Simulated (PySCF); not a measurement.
Compound: C₇H₅ClF₄.
Numbering: `[F:1][C:2]([F:3])=[C:4]([F:5])[C@@H:6]1[CH2:7][C@:8]12[CH2:9][C@@:10]2([F:11])[Cl:12]` (hydrogens: H13 on C6; H14, H15 on C7; H16, H17 on C9)

Method: PySCF 2.14.0, PBE0-D3(BJ)/def2-SVP geometry optimisation, gas phase.

Task: List the bond lengths, angles and torsions at this level.

Result: 
| bond | length (Å) |
| --- | --- |
| F1–C2 | 1.307 |
| C2–F3 | 1.313 |
| C2=C4 | 1.334 |
| C4–F5 | 1.336 |
| C4–C6 | 1.468 |
| C6–C7 | 1.521 |
| C7–C8 | 1.471 |
| C8–C9 | 1.493 |
| C9–C10 | 1.499 |
| C10–F11 | 1.344 |
| C10–Cl12 | 1.754 |
| C6–C8 | 1.485 |
| C8–C10 | 1.460 |
| C6–H13 | 1.093 |
| C7–H14 | 1.093 |
| C7–H15 | 1.093 |
| C9–H16 | 1.093 |
| C9–H17 | 1.095 |

A selection of angles:
| angle | degrees |
| --- | --- |
| F1–C2–F3 | 112.3 |
| F1–C2–C4 | 124.7 |
| F3–C2–C4 | 122.9 |
| C2–C4–F5 | 118.7 |
| C2–C4–C6 | 125.2 |
| F5–C4–C6 | 116.1 |
| C4–C6–C7 | 119.8 |
| C4–C6–C8 | 118.7 |
| C7–C6–C8 | 58.6 |
| C6–C7–C8 | 59.5 |
| C7–C8–C9 | 139.8 |
| C7–C8–C10 | 138.6 |
| C9–C8–C10 | 61.0 |
| C6–C8–C7 | 61.9 |
| C6–C8–C9 | 137.2 |
| C6–C8–C10 | 134.7 |
| C8–C9–C10 | 58.4 |
| C9–C10–F11 | 118.2 |
| C9–C10–Cl12 | 120.2 |
| F11–C10–Cl12 | 111.5 |
| C8–C10–C9 | 60.6 |
| C8–C10–F11 | 118.5 |
| C8–C10–Cl12 | 119.5 |

Dihedral angles: F1–C2–C4–F5 0° (synperiplanar); C2–C4–C6–C7 -150°; C4–C6–C7–C8 -107° (anticlinal); C6–C7–C8–C9 131° (anticlinal); C7–C8–C9–C10 132° (anticlinal); C8–C9–C10–F11 109° (anticlinal); C4–C6–C8–C7 109° (anticlinal); C7–C8–C10–C9 -134° (anticlinal).

The 3-membered ring C6–C7–C8 has internal angles of 58.6° to 61.9°. The 3-membered ring C8–C9–C10 has internal angles of 58.4° to 61.0°. Of the pairs four or more bonds apart, F3···H13 is among the closest relative to their van der Waals radii: 2.56 Å, 96 % of the sum of Bondi's values. The C–F distances run from 1.307 Å (F1–C2, drawn single) to 1.344 Å (C10–F11, drawn single), a spread of 0.037 Å. The 8 C–C bonds span 1.334 Å (C2=C4, drawn double) to 1.521 Å (C6–C7, drawn single), a spread of 0.187 Å.

Point group: C1 (no symmetry element, even within 0.4 Å). Stationary, but not proved a minimum. The numbers are those of one conformer.

Cost: the PBE0-D3(BJ)/def2-SVP geometry optimisation behind this (17 atoms in its input) needed 4.7 min on one thread (processor not recorded).
